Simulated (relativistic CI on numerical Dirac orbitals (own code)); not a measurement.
Radial Dirac CI calculation of Bh I.

Command:

```sh
python run_levels.py task.json out
```

Input:

```
atom Bh  Z=107  charge=0  electrons=107
nucleus A=270  rms_radius_fm=5.9733
hamiltonian dirac-coulomb  breit=on  qed=on  c_scale=1
orbitals kli  potential=per-configuration
slater_scale 1
correlation none
mixing on
grid step=0.0125 r_max=393.8
scf mixing=0.4 start=green max_iterations=150 tolerance=2e-08 node_fill=0.05
configurations
  [Rn] 5f14 6d5 7s2
  [Rn] 5f14 6d6 7s
  [Rn] 5f14 6d7
  [Rn] 5f14 6d4 7s2 7p
  [Rn] 5f14 6d4 7s2 8s
end
```

Output:

```
SCF 1: [Rn] 5f14 6d5 7s2
 iter      energy (Ha)   residual   last orbital (Ha)
    1    -41738.467225   2.57e+00     -0.58265
    2    -41765.654832   1.15e+00     -0.31025
    3    -41768.797859   5.85e-01     -0.36331
    4    -41769.823180   7.21e-02     -0.40610
    5    -41769.844815   1.01e-02     -0.40724
    6    -41769.848037   3.04e-03     -0.40943
    7    -41769.848115   8.11e-04     -0.40973
    8    -41769.848262   2.57e-04     -0.40981
    9    -41769.848234   4.10e-05     -0.40979
   10    -41769.848228   1.96e-06     -0.40982
   11    -41769.848228   7.39e-07     -0.40982
   12    -41769.848228   2.01e-08     -0.40982
   13    -41769.848228   1.11e-08     -0.40982
SCF 2: [Rn] 5f14 6d6 7s
 iter      energy (Ha)   residual   last orbital (Ha)
    1    -41737.636438   2.57e+00     -0.58265
    2    -41765.549018   1.14e+00     -0.29892
    3    -41768.667695   5.94e-01     -0.34913
    4    -41769.715243   8.26e-02     -0.37520
    5    -41769.744341   1.40e-02     -0.37769
    6    -41769.746636   4.51e-03     -0.37808
    7    -41769.747922   3.35e-03     -0.37927
    8    -41769.747715   1.54e-03     -0.37895
    9    -41769.747528   1.13e-04     -0.37861
   10    -41769.747542   6.44e-06     -0.37866
   11    -41769.747543   6.70e-07     -0.37866
   12    -41769.747543   2.10e-08     -0.37866
   13    -41769.747543   1.13e-08     -0.37866
SCF 3: [Rn] 5f14 6d7
 iter      energy (Ha)   residual   last orbital (Ha)
    1    -41736.725375   2.58e+00     -0.74339
    2    -41765.422879   1.14e+00     -0.15729
      ... 23 steps not shown
SCF 5: [Rn] 5f14 6d4 7s2 8s
 iter      energy (Ha)   residual   last orbital (Ha)
    1    -41739.522306   2.55e+00     -0.10550
    2    -41765.473120   1.16e+00     -0.08933
    3    -41768.728496   5.54e-01     -0.08974
    4    -41769.660340   6.13e-02     -0.09032
    5    -41769.670959   1.96e-02     -0.08951
    6    -41769.679027   1.37e-02     -0.08982
    7    -41769.676060   4.60e-03     -0.08967
    8    -41769.677100   2.22e-04     -0.08970
    9    -41769.677106   1.09e-04     -0.08970
   10    -41769.677082   1.07e-06     -0.08970
   11    -41769.677082   4.24e-07     -0.08970
   12    -41769.677082   2.09e-08     -0.08970
   13    -41769.677082   2.30e-08     -0.08970
   14    -41769.677082   1.12e-08     -0.08970
orbital energies (Ha): 5f5/2 -1.5387  5f7/2 -1.3912  6s -3.6919  6p1/2 -2.5465  6p3/2 -1.5329  6d3/2 -0.3410  6d5/2 -0.2816  7s -0.4098
configuration averages (Ha): Dirac-Coulomb, Breit, QED
  6d5 7s2                     -41769.848228   66.448485   47.848697
  6d6 7s                      -41769.747543   66.447563   47.847189
  6d7                         -41769.613609   66.446701   47.845784
  6d4 7s2 7p                  -41769.747633   66.449209   47.849236
  6d4 7s2 8s                  -41769.677082   66.448891   47.849387
levels: no., configuration, term, J, E (cm-1), weight
   1 6d5 7s2                6S   5/2              0.0  0.71
   2 6d4 7s2 7p             6F*  1/2           7722.2  0.44
   3 6d5 7s2                2D   5/2          10273.8  0.18
   4 6d4 7s2 7p             4P*  1/2          10959.5  0.42
   5 6d4 7s2 7p             6F*  3/2          12495.6  0.73
   6 6d5 7s2                4P   3/2          13636.7  0.41
   7 6d5 7s2                4G   7/2          15396.0  0.48
   8 6d5 7s2                4G   5/2          15897.7  0.43
   9 6d5 7s2                4P   1/2          15918.7  0.58
  10 6d4 7s2 7p             6F*  5/2          16223.5  0.66
  11 6d5 7s2                4G   11/2         17439.0  0.70
  12 6d5 7s2                4G   9/2          18001.9  0.71
  13 6d4 7s2 7p             6D*  3/2          18212.5  0.50
  14 6d4 7s2 7p             6F*  7/2          19339.3  0.44
lowest total energy -41655.708468 Ha
end: converged
```

With so few configurations and no correlation, terms lie too far apart (by 10 to 50 % or more near neutrality), their order can be wrong, and levels of other configurations are missing. Terms and fine structure of an open d or f shell near neutrality can be off by tens of per cent either way.
